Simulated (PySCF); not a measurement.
Spectrum to structure. The calculation used PySCF, TDDFT B3LYP/def2-SVPD, vertical, gas phase, core orbitals frozen in the response. Geometries: PBE0-D3(BJ)/def2-SVP, one conformer each.

| state | λ (nm) | f |
| --- | --- | --- |
| S1 | 293.5 | 0.0001 |
| S2 | 240.2 | 0.175 |
| S3 | 229.4 | 0.0000 |
| S4 | 215.1 | 0.0002 |
| S5 | 198.1 | 0.099 |
| S6 | 191.4 | 0.0002 |
| S7 | 180.2 | 0.136 |
| S8 | 171.6 | 0.0057 |
| S9 | 170.3 | 0.515 |
| S10 | 166.2 | 0.016 |

Triplets computed (Tamm–Dancoff): 3.95, 3.98, 5.26, 5.29 eV.

Orbital energies (eV): HOMO-3 -9.14, HOMO-2 -8.84, HOMO-1 -8.07, HOMO -7.79, LUMO -2.22, LUMO+1 -0.21, LUMO+2 0.09.

Problem. Which candidate is it? All have the formula C4H5BCl2.
A. `ClB(/C=C/C=C)Cl`
B. `C(#CB(Cl)Cl)CC`
C. `[C@H]12C[C@@]2(C1)B(Cl)Cl`

Solution. B. Its S1, at 4.22 eV, is the lowest among the candidates; the nearest of the others has S1 at 4.57 eV. S1 is HOMO→LUMO (99%). Löwdin shares by element: HOMO carbon 69% or more, chlorine 17%; LUMO boron 34%, carbon 32% or more, chlorine 13% or more (atoms not listed hold the other 20%). At the same level the other candidates give, for their lowest levels:
- `ClB(Cl)[C@]12C[C@H]1C2`: 222 nm (f 0.314); 211 nm (f 0.000); 204 nm (f 0.004); 184 nm (f 0.003); 183 nm (f 0.001); T1 4.45 eV; HOMO -7.53, LUMO -1.46 eV
- `C=C/C=C/B(Cl)Cl`: 272 nm (f 0.725); 252 nm (f 0.000); 240 nm (f 0.000); 217 nm (f 0.077); 201 nm (f 0.008); T1 2.68 eV; HOMO -7.26, LUMO -2.71 eV

Timing: 3 timed runs behind this (TDDFT B3LYP/def2-SVPD; inputs of 12 atoms) needed 54 s to 4.4 min of wall time each, on one thread of various Arm Neoverse processors. The hosts were shared with other jobs, which can slow a run.
